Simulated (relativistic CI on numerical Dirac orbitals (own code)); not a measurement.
## Np I: computed level list

Computed by Dirac-Coulomb-Breit CI, separate exchange-only KLI orbitals for each configuration, model QED, valence Slater integrals scaled by 0.85, P86 correlation estimate, and configurations built on the next ion tied to the tabulated ionisation energy (semi-empirical) (own radial code, finite nucleus).

Configurations in the expansion (outside the closed core [Rn]): 5f4 6d 7s2, 5f4 7s2 7p, 5f4 6d 7s 8s, 5f5 7s2, 5f3 6d2 7s2, 5f4 7s2 6f, 5f4 7s2 8p, 5f4 7s2 9p, 5f3 7s2 8s2. Levels of other configurations are missing.

| No. | Configuration | Term | J | E (eV) | % | Landé g | jj configuration (%) |
| --- | --- | --- | --- | --- | --- | --- | --- |
| 41 | 5f4(5S) 6d | 6D | 1/2 | 1.7562 | 40 | 2.228 | 5f5/2^4 6d3/2 (56) |
| 42 | 5f4(5F) 6d | 4D | 5/2 | 1.7819 | 19 | 1.116 | 5f5/2^3 5f7/2 6d3/2 (39) |
| 43 | 5f4(5I) 6d | 6I | 15/2 | 1.8267 | 50 | 1.138 | 5f5/2^3 5f7/2 6d3/2 (31) |
| 44 | 5f5 7s2‡ | 6H° | 11/2 | 1.8307 | 67 | 1.171 | 5f5/2^3 5f7/2^2 (37) |
| 45 | 5f4(5I) 6d | 6K | 19/2 | 1.8594 | 48 | 1.191 | 5f5/2^2 5f7/2^2 6d5/2 (28) |
| 46 | 5f4(5I) 6d | 6G | 11/2 | 1.8618 | 32 | 1.064 | 5f5/2^3 5f7/2 6d3/2 (25) |
| 47 | 5f4(3G) 6d | 4I | 9/2 | 1.8882 | 37 | 0.911 | 5f5/2^3 5f7/2 6d3/2 (41) |
| 48 | 5f4(3G) 6d | 4I | 13/2 | 1.8891 | 23 | 1.132 | 5f5/2^3 5f7/2 6d5/2 (33) |
| 49 | 5f4(5I) 6d | 6L | 21/2 | 1.8968 | 74 | 1.209 | 5f5/2^2 5f7/2^2 6d5/2 (43) |
| 50 | 5f4(5I) 6d | 6G | 3/2 | 1.9173 | 51 | 0.423 | 5f5/2^3 5f7/2 6d3/2 (60) |
| 51 | 5f5 7s2‡ | 6F° | 7/2 | 1.9393 | 52 | 1.316 | 5f5/2^3 5f7/2^2 (39) |
| 52 | 5f4(5I) 6d | 4G | 7/2 | 1.9450 | 36 | 0.899 | 5f5/2^3 5f7/2 6d3/2 (37) |
| 53 | 5f4(3L) 6d | 4N | 17/2 | 1.9555 | 30 | 1.017 | 5f5/2^3 5f7/2 6d3/2 (51) |
| 54 | 5f4(5G) 6d | 6I | 9/2 | 1.9698 | 23 | 0.951 | 5f5/2^3 5f7/2 6d3/2 (42) |
| 55 | 5f4(5I) 7p‡ | 6K° | 11/2 | 1.9715 | 45 | 0.869 | 5f5/2^3 5f7/2 7p1/2 (56) |
| 56 | 5f4(5G) 6d | 6I | 7/2 | 1.9873 | 30 | 1.048 | 5f5/2^3 5f7/2 6d3/2 (54) |
| 57 | 5f4(5F) 6d | 6F | 1/2 | 1.9918 | 39 | 0.546 | 5f5/2^3 5f7/2 6d3/2 (40) |
| 58 | 5f4(5S) 6d | 6D | 3/2 | 1.9927 | 62 | 1.545 | 5f5/2^3 5f7/2 6d3/2 (42) |
| 59 | 5f4(5I) 6d | 4K | 13/2 | 1.9995 | 29 | 1.083 | 5f5/2^2 5f7/2^2 6d5/2 (32) |
| 60 | 5f4(5S) 6d | 6D | 5/2 | 2.0099 | 34 | 1.204 | 5f5/2^3 5f7/2 6d3/2 (53) |
| 61 | 5f4(5I) 6d | 6H | 11/2 | 2.0116 | 54 | 1.113 | 5f5/2^3 5f7/2 6d5/2 (34) |
| 62 | 5f4(5I) 6d | 6H | 7/2 | 2.0223 | 26 | 0.869 | 5f5/2^3 5f7/2 6d3/2 (30) |
| 63 | 5f4(5F) 6d | 6G | 5/2 | 2.0234 | 21 | 1.247 | 5f5/2^3 5f7/2 6d3/2 (27) |
| 64 | 5f4(3K) 6d | 4K | 17/2 | 2.0287 | 26 | 1.140 | 5f5/2^3 5f7/2 6d3/2 (33) |
| 65 | 5f4(5I) 7p‡ | 4H° | 9/2 | 2.0591 | 35 | 0.933 | 5f5/2^3 5f7/2 7p1/2 (64) |
| 66 | 5f5 7s2‡ | 6H° | 13/2 | 2.0598 | 61 | 1.235 | 5f5/2^3 5f7/2^2 (33) |
| 67 | 5f4(5F) 6d | 4D | 3/2 | 2.0741 | 35 | 1.047 | 5f5/2^3 5f7/2 6d5/2 (43) |
| 68 | 5f4 6d 7s2 | 4K | 11/2 | 2.0786 | 24 | 1.059 | 5f5/2^2 5f7/2^2 6d3/2 (37) |
| 69 | 5f4(5F) 6d | 6F | 3/2 | 2.1068 | 33 | 1.348 | 5f5/2^3 5f7/2 6d3/2 (38) |
| 70 | 5f3(4I°) 6d2(3F)‡ | 6L° | 11/2 | 2.1091 | 76 | 0.661 | 5f5/2^3 6d3/2^2 (48) |

Energies count from the lowest computed level; ° marks odd parity. Percentages are summed over parent terms; the parents shown are those of the largest component, closed shells are left out there. Filled j subshells are mostly left out of the jj labels. ‡ marks configurations that were not tied to measured data.

The mean weight of the leading LS term, summed over parents, in these 30 levels is 40 %, and that of the leading jj configuration (from the same eigenvectors) 41 %.

Configurations that consist of the next ion and one excited electron were tied to the tabulated ionisation energy; Rydberg ones are usually within 1,000 to 3,000 cm⁻¹ and the lowest ones within about 6,000 (9,000 in d shells), while levels on excited terms of the next ion carry the error of that term, and the other configurations can be misplaced by 10,000 cm⁻¹ or more. Rates follow the energies as ν³ (E1, M1) or ν⁵ (E2), so rates, branching and lifetimes can be off by large factors. The fine structure of a lone outer electron comes out too small, for d and f at times inverted, and misplaced configurations move strength between like terms. 15 of the 31 excited levels that our extract of the measured tables holds in this range could be paired (the sources list more); they are missed by 833 cm⁻¹ on average and 2424 at most, and levels without a partner can miss by more. Some levels of the ground configuration have no partner and can miss by 10 % or more.

LS names give the leading component of a level, which can be under half, so a name can repeat, a term be missing and a line seem to break the LS rules.

Run time: the calculation behind this needed 41 s of wall time on one thread (processor not recorded).
